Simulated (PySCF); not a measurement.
**Telling isomers of C$_{5}$H$_{4}$F$_{4}$ apart by NMR**

Gas phase, averaged over atoms made equivalent by symmetry, fast rotation or ring inversion, a single conformation, no relativistic terms. Shieldings: GIAO PBE0/pcSseg-1; GFN2-xTB structure; PySCF.

Referencing at the same level of theory: 1H and 13C vs TMS. Splittings of carbon signals by F and P are missing where no couplings were computed. Where no couplings were computed, multiplicities follow the n + 1 count of equivalent neighbours, and m marks all less simple cases (inequivalent or close neighbours, rings, F or P nearby). Shifts are as computed. Against solution values, carbons near 30 ppm lie about +3 ppm off and those near 130 ppm about +5 ppm (rms about the fit 2.1 ppm; single classes can miss by 10 ppm). Of 1328 compounds with measured shifts, 309 miss one by over three times the rms of a fit or turn the order of signals round; such compounds aren't used in these exercises. Signals without a measured value on file couldn't be tested in this way; 1H shifts scatter by 0.2 ppm about their fit, and single ones miss by 0.5 ppm.

(1) Tabulate the signals of `C=C(/C=C/F)C(F)(F)F`, `FCC1=C(C(F)(F)F)C1` and their relative energies.

(2) What is the quickest way to tell C=C(/C=C/F)C(F)(F)F from FCC1=C(C(F)(F)F)C1?

## Answers

(1) 
```json
{"SMILES": "C=C(/C=C/F)C(F)(F)F", "carbon types": "2×C 2×CH 1×CH2", "δC": "166.9, 140.9, 131.9, 126.0, 115.1", "δH": "7.58 (m, 1H), 6.25 (m, 1H), 6.04 (m, 1H), 5.67 (m, 1H)", "E rel. (kcal/mol)": "0.0"}
{"SMILES": "FCC1=C(C(F)(F)F)C1", "carbon types": "3×C 2×CH2", "δC": "131.8, 131.0, 111.9, 84.2, 15.5", "δH": "5.96 (m, 2H), 1.52 (s, 2H)", "E rel. (kcal/mol)": "31.6"}
```

Energies are electronic energies at PBE0/pcSseg-1 on these geometries, without zero-point or thermal terms, each for the one conformer computed, which needn't be the lowest.

(2) Both give the same number of carbon signals, but DEPT or the intensities differ. The first has an alkene CH at 166.9 ppm, the second a three-membered-ring carbon (CH2) at 15.5 ppm. Their most deshielded carbons lie at 166.9 and 131.8 ppm. In the proton spectra the most deshielded non-exchanging signals are 7.58 (m, 1H) and 5.96 (m, 2H).

Timing: of two timed runs behind this (PBE0/pcSseg-1 NMR shielding; inputs of 13 atoms), the shorter needed 33 s of wall time and the longer 45 s, on one thread of Arm Neoverse N1 (where recorded). Some hosts were shared with other jobs.
